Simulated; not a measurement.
Born–Oppenheimer molecular dynamics of FGeH7Si (10 atoms, charge 0, multiplicity 1). It starts at the highest image of a converged band. Of that band: Neighbouring images differ by up to 1.5 eV, so the band resolves the path poorly. A vibrational analysis at the climbing image gives one clearly imaginary mode, 939i cm⁻¹: a first-order saddle point.

Computed with RKS PBE-D4/def2-SVP.

```yaml
ensemble: NVE (velocity Verlet)
time_step: 0.5 fs
steps_asked: 200
starting_velocities_drawn_for: 300 K
seed: 3516
```

First frame:

```xyz
10
Properties=species:S:1:pos:R:3
Ge -0.847 1.066 0.044
Si 0.729 -1.203 -0.292
H -0.105 2.039 -0.896
H -1.839 1.748 1.019
H -1.688 0.033 -0.781
H 0.681 0.143 0.934
F 0.479 1.074 1.649
H 0.792 -0.906 -1.768
H -0.288 -2.285 -0.050
H 2.086 -1.708 0.140
```

**Question.** What does the run give?

**Answer.** All steps were run.

```yaml
steps_done: 200
time_covered: 100 fs
mean_temperature_over_the_second_half: 1358 K
spread_of_the_potential_energy_over_the_second_half: 17.8 meV per atom
mean_potential_energy_of_the_second_half_above_the_start: -109.4 meV per atom
```

The conserved energy stayed within 0.096 meV per atom of its start (net change 0.0022 meV per atom), so the integration is sound. The system heated up, since it started high on the potential surface and ran downhill. A run of 0.1 ps of so small a system gives no equilibrium averages. The orbitals stay closed-shell, which can raise the energy where a bond breaks towards radicals; this wasn't checked here.

**Question.** What happens to the structure?

**Answer.** The step under study would form Ge1–F7, Si2–H6 and break Ge1–Si2, H6–F7. These pairs go: Ge1–F7 2.08 → 4.34 Å, Si2–H6 1.82 → 3.92 Å, Ge1–Si2 2.78 → 2.41 Å, H6–F7 1.19 → 0.92 Å. In the last frame they stand as before the step (other bonds may differ from the relaxed reactants and products). It ends as FH + GeH6Si. Pairs count as bonded within 1.25 times the sum of covalent radii (0.12 Å more for H–H). Another seed would give other details.

**Question.** How do temperature and energy run in time?

**Answer.** 
```tsv
time (fs)	T (K)	potential energy less start (eV)	conserved less start (meV/atom)
0.0	300	0.000	0.00
3.0	216	0.087	0.06
6.0	171	0.135	0.06
9.0	178	0.126	0.02
12.0	124	0.183	0.09
15.0	227	0.075	0.02
18.0	282	0.019	0.04
21.0	299	0.002	0.07
24.0	416	-0.120	0.02
27.0	469	-0.174	0.06
30.0	604	-0.314	0.05
33.0	814	-0.532	0.03
36.0	945	-0.666	0.05
39.0	1124	-0.852	0.02
42.0	1258	-0.991	0.02
45.0	1298	-1.031	0.07
48.0	1423	-1.161	-0.01
51.0	1449	-1.188	0.06
54.0	1502	-1.242	0.06
57.0	1597	-1.342	-0.03
60.0	1528	-1.270	0.04
63.0	1440	-1.178	0.04
66.0	1334	-1.069	0.01
69.0	1197	-0.927	0.05
72.0	1169	-0.898	0.06
75.0	1169	-0.899	0.01
78.0	1125	-0.852	0.04
81.0	1155	-0.884	0.04
84.0	1148	-0.877	0.06
87.0	1223	-0.954	0.04
90.0	1409	-1.147	0.02
93.0	1519	-1.260	0.06
96.0	1596	-1.340	0.01
99.0	1550	-1.293	-0.01
```

Time of the run: 5.1 min on 2 threads of Arm Neoverse V1, on a shared host, peak memory 0.13 GiB.
